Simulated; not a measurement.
`[CH3][Al]([OH])[O][SiH3]` + `[GaH2][SeH]` → `[CH3][Al]([OH])[Se][GaH2]` + `O[SiH3]`  (ligand exchange at the Al–O bond)

Computed with an electronic-structure code on PBE0-D4/def2-TZVP structures; ΔE is electronic, products minus reactants. CCSD(T)/CBS is the MP2 limit (def2-TZVPP, def2-QZVPP) plus CCSD(T) − MP2 in def2-TZVPP, frozen cores. Functionals use def2-TZVPP. For Ga, Se outer-core shells are correlated without core-valence functions, which leaves a few kJ/mol of doubt a bond. Scalar relativity is left out up to krypton. Each species was taken in one conformer, which may not be the lowest. Close contacts that the SMILES don't draw, and that count in the energies: Ga···O 2.10 Å in `[CH3][Al]([OH])[Se][GaH2]`.

Problem. Is it downhill or uphill in electronic energy at CCSD(T)/CBS, and by how much? (Best estimate.)

Solution. The program gave: Uphill: ΔE = +0.04 eV.

Problem. What do these levels give: BLYP-D4, ωB97X-V, BHLYP, HF/def2-SVP, CCSD(T)/def2-TZVPP, HF/def2-QZVPP? (An estimate is asked.)

Solution. Computed: BLYP-D4 0.26, ωB97X-V 0.08, BHLYP 0.24, HF/def2-SVP 0.23, CCSD(T)/def2-TZVPP 0.05, HF/def2-QZVPP 0.32 eV.

Largest T1 diagnostic among the species: 0.012.

The D4 term adds −0.08 eV with B3LYP and −0.04 eV with PBE0; it sums over pairs of atoms, weighted by their polarisabilities, and B3LYP, whose exchange is more repulsive, gets the larger term. From PBE to PBE0 (25 % exact exchange), in def2-TZVPP and without D4, ΔE moves by −0.05 eV.

B3LYP here is the variant with VWN-RPA as its local correlation; programs differ in this.

Wall times of runs on species here (5 to 12 atoms): BLYP-D4/def2-TZVPP single point (4 runs), 0.9 to 7 s each on 2 to 4 threads, plus one NVIDIA H100 GPU for one of the runs; PBE0-D4/def2-TZVP vibrational analysis (4 runs), 22 s to 3.2 min each on 2 to 4 threads, plus one NVIDIA H100 GPU for one of the runs. They ran on AMD EPYC 7R13 or Intel Xeon at 2.6 GHz (where recorded). Some hosts and some GPUs were shared, so the times are rough. The program was a development build.
